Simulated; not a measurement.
Relaxation path of [SnF4]+ (intended: bonds F1–Sn2, Sn2–F3, Sn2–F4, Sn2–F5) (positions of F1 and Sn2 exchanged). Calculation: PBE0/def2-TZVP with def2 ECPs, unrestricted.

```xyz
5

F      0.0010    -0.0017     0.0020
Sn    -0.9781    -1.4816    -0.7315
F     -1.1137     1.5595     0.0209
F      0.5497    -0.4171     1.7899
F      1.5411     0.3409    -1.0812
```
Charge +1, spin multiplicity 2.

Energy above the end point at the optimiser's evaluations (trial steps that it rejected included):

(evaluation, kcal/mol): (1, 35.24); (2, 25.50); (4, 13.10); (5, 8.38); (6, 6.15); (8, 1.06); (9, 2.68); (11, 0.15); (12, 0.08); (13, 0.07); (15, 0.07); (16, 0.07); (17, 0.07); (19, 0.06); (20, 0.05); (22, 0.02); (23, 0.01); (24, 0.00); (26, 0.00); (27, 0.00)

Distances along the way (Å):

| evaluation | Sn2–F4 |
|---|---|
| 1 | 3.13 |
| 6 | 2.64 |
| 11 | 2.79 |
| 16 | 2.83 |
| 21 | 2.83 |
| 27 | 2.82 |

Outcome: it ends as a complex of F3Sn + F (closest contact Sn2···F4 2.8 Å, total charge +1); minimum (C1). <S²> is 1.77 against 0.75 for a pure state, so the energy is that of a mixture of spin states. Spin–orbit coupling is left out, which matters for heavy atoms. Which piece holds the charge and spin is not read from the run. Another start of this set ends 105.7 kcal/mol lower at this level (the intended structure, bonds F1–Sn2, Sn2–F3, Sn2–F4, Sn2–F5; C2v).
